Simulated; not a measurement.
Reactions of CH₈OSSi₂, SMILES `CO[SiH]([SiH3])S`.

Isolated molecules relaxed with PBE0-D4/def2-TZVP; ΔE leaves out vibrations. CCSD(T)/CBS is the MP2 limit (def2-TZVPP, def2-QZVPP) plus CCSD(T) − MP2 in def2-TZVPP, frozen cores. This one scheme is used for every species. Functionals use def2-TZVPP. B3LYP here is the variant with VWN-RPA as its local correlation; programs differ in this. def2 core potentials past Kr. For Ge, In, Mg, Se outer-core shells are correlated without core-valence functions, which leaves a few kJ/mol of doubt a bond. Scalar relativity is left out up to krypton. One conformer a species, not always the lowest.

| reaction | CCSD(T)/CBS(def2) (eV) |
| --- | --- |
| `CO[SiH]([SiH3])S` + `[OH][In]([Cl])[O][SiH3]` → `[SiH3][O][In]([Cl])[O][SiH3]` + `CO[SiH2]S` | -0.96 |
| `CO[SiH]([SiH3])S` + `C[N](C)[MgH]` → `[CH3][Mg][N](C)C` + `O[SiH]([SiH3])S` | -0.86 |
| `CO[SiH]([SiH3])S` + CH₃NH₂ → `NC[SiH]([SiH3])S` + CH₃OH | ? |
| `CO[SiH]([SiH3])S` + `O[SiH](F)[SeH]` → `F[SiH]([SeH])O[SiH3]` + `CO[SiH2]S` | -0.97 |
| `CO[SiH]([SiH3])S` + `CO[SiH2][GeH3]` → `CO[SiH](C)[GeH3]` + `O[SiH]([SiH3])S` | -1.02 |
| `CO[SiH]([SiH3])S` + `OBCl` → `[SiH3]OBCl` + `CO[SiH2]S` | -0.80 |
| `CO[SiH]([SiH3])S` + `O[SiH](F)F` → `F[SiH](F)O[SiH3]` + `CO[SiH2]S` | ? |
| `CO[SiH]([SiH3])S` + `NCF` → `FCN[SiH3]` + `CO[SiH2]S` | ? |
| `CO[SiH]([SiH3])S` + `N=CS` → `[SiH3]/N=C\S` + `CO[SiH2]S` | -0.30 |

Problem. Fill in the missing values. (Best estimate.)

Solution. Computed: `CO[SiH]([SiH3])S` + CH₃NH₂ → `NC[SiH]([SiH3])S` + CH₃OH: +1.10 eV; `CO[SiH]([SiH3])S` + `O[SiH](F)F` → `F[SiH](F)O[SiH3]` + `CO[SiH2]S`: -0.99 eV; `CO[SiH]([SiH3])S` + `NCF` → `FCN[SiH3]` + `CO[SiH2]S`: -0.33 eV.

Largest T1 diagnostic: 0.015, for `[OH][In]([Cl])[O][SiH3]`.

Wall-clock times of runs on species here (5 to 15 atoms): PBE0-D4/def2-TZVPP single point (22 runs), 0.95 to 18 s each on 2 to 8 threads, plus one NVIDIA H100 GPU for one of the runs; PBE0-D4/def2-TZVP vibrational analysis (19 runs), 25 s to 10 min each on 2 to 8 threads, plus one NVIDIA H100 GPU for one of the runs. They ran on various AMD EPYC, Arm Neoverse and Intel Xeon processors (where recorded). Some hosts and some GPUs were shared, so the times are rough. The program was a development build.
